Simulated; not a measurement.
`CC[SiH]` + `SBCl` → `[SiH]Cl` + `CCBS`  (redistribution)

Isolated molecules relaxed with PBE0-D4/def2-TZVP; ΔE leaves out vibrations. CCSD(T)/CBS adds triple-zeta CCSD(T) − MP2 to the extrapolated MP2 energy (def2 sets, frozen cores). This one scheme is used for every species. Functionals use def2-TZVPP. Each species was taken in one conformer, which may not be the lowest.

`CC[SiH]`:

Cartesian coordinates in Å:
```
C 0.210 0.361 -0.869
C 0.209 0.214 0.647
Si -1.138 -0.780 1.527
H 1.117 0.851 -1.233
H -0.638 0.963 -1.206
H 0.130 -0.613 -1.356
H 0.358 1.176 1.147
H 1.082 -0.396 0.966
H -1.329 -1.776 0.378
```

`SBCl`:

Z-matrix (Å, degrees):
```
B
S 1 1.779
Cl 1 1.745 2 118.6
H 1 1.189 2 122.1 3 180.0
H 2 1.343 1 96.0 3 -180.0
```

`[SiH]Cl`:

```xyz
3

Si   -0.793   -0.149    0.173
Cl    1.112   -0.274    0.991
H    -0.319    0.423   -1.163
```

`CCBS`:

Z-matrix (Å, degrees):
```
C
C 1 1.529
H 1 1.093 2 111.3
H 1 1.092 2 111.1 3 -119.5
H 1 1.093 2 111.6 3 120.0
B 2 1.561 1 114.1 3 64.6
H 2 1.101 1 108.7 3 -178.5
H 2 1.095 1 110.6 3 -63.1
S 6 1.778 2 125.5 1 -139.5
H 6 1.198 2 121.2 1 42.0
H 9 1.346 6 98.9 2 1.8
```

```csv
species,r2SCANh-D4 energy (Eh)
`CC[SiH]`,-369.19543
`SBCl`,-884.46385
`[SiH]Cl`,-750.23722
`CCBS`,-503.44459
```

Q: Work out ΔE.

A: ΔE = (-750.23722) + (-503.44459) − (-369.19543) − (-884.46385) = -0.02253 Eh = -0.61 eV. CCSD(T)/CBS gives -0.61 eV.

Largest T1 diagnostic among the species: 0.013.

In def2-TZVPP, CCSD(T) changes the Hartree–Fock value by +0.09 eV (the triples alone add +0.01 eV) and MP2 changes it by +0.10 eV. At CCSD(T), def2-SVP lies +0.15 eV from the extrapolated value and def2-TZVPP +0.03 eV.

Wall times of runs on species here (3 to 11 atoms): CCSD(T)/def2-SVP single point (4 runs), 0.55 to 5.5 s each on 2 threads; r2SCANh-D4/def2-TZVPP single point (4 runs), 2 to 6 s each on 2 threads; CCSD(T)/def2-TZVPP single point (4 runs), 2.2 to 13 s each on 2 threads, plus one NVIDIA H100 GPU for one of the runs; PBE0-D4/def2-TZVP vibrational analysis (4 runs), 11 s to 4.3 min each on 2 threads. The processor wasn't recorded. Some GPUs were shared, and the program was a development build.
